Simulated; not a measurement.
Dy2+, configuration [Kr] 4d10 4f10 5s2 5p5.5 6p0.5 (fractional occupations, a model configuration). Calculated with a radial shooting solver on a logarithmic mesh with Libxc functionals: scalar-relativistic Kohn-Sham, r2SCAN, spin-polarised, spherical densities, finite nucleus; open shells are filled with parallel spins first (spin-orbit coupling, left out, can overturn this in heavy ions); meta-GGA in the generalised Kohn-Sham scheme; Fermi nuclear charge, rms radius 5.2218 fm.

Unscreened Slater integrals over Kohn-Sham orbitals (cm^-1). They are taken over the spin-up orbitals.

integral,value
"F0(6p,6p)",47517
"F2(6p,6p)",26504
"F0(6p,4f)",61867
"F2(6p,4f)",7671.9
"G2(6p,4f)",2035.7
"G4(6p,4f)",1828.7
"F0(6p,5p)",59487
"F2(6p,5p)",13830
"G0(6p,5p)",2608.5
"G2(6p,5p)",3508.6
"F0(6p,5s)",60270
"G1(6p,5s)",4240.4
"F0(4f,4f)",245630
"F2(4f,4f)",114170
"F4(4f,4f)",71144
"F6(4f,4f)",51047
"F0(4f,5p)",157030
"F2(4f,5p)",54517
"G2(4f,5p)",29591
"G4(4f,5p)",22531
"F0(4f,5s)",176440
"G3(4f,5s)",34102
"F0(5p,5p)",131660
"F2(5p,5p)",71017
"F0(5p,5s)",140930
"G1(5p,5s)",94236
"F0(5s,5s)",153080

Derived for the open shells (J is the average intra-shell exchange parameter used in DFT+U). 4f: F4/F2 = 0.623, F6/F2 = 0.447, J = (286 F2 + 195 F4 + 250 F6)/6435 = 9213 cm^-1. 5p: J = F2/5 = 14200 cm^-1. 6p: J = F2/5 = 5301 cm^-1.

Timing: the calculation behind this took 0.32 s (wall time) on one thread (processor not recorded).
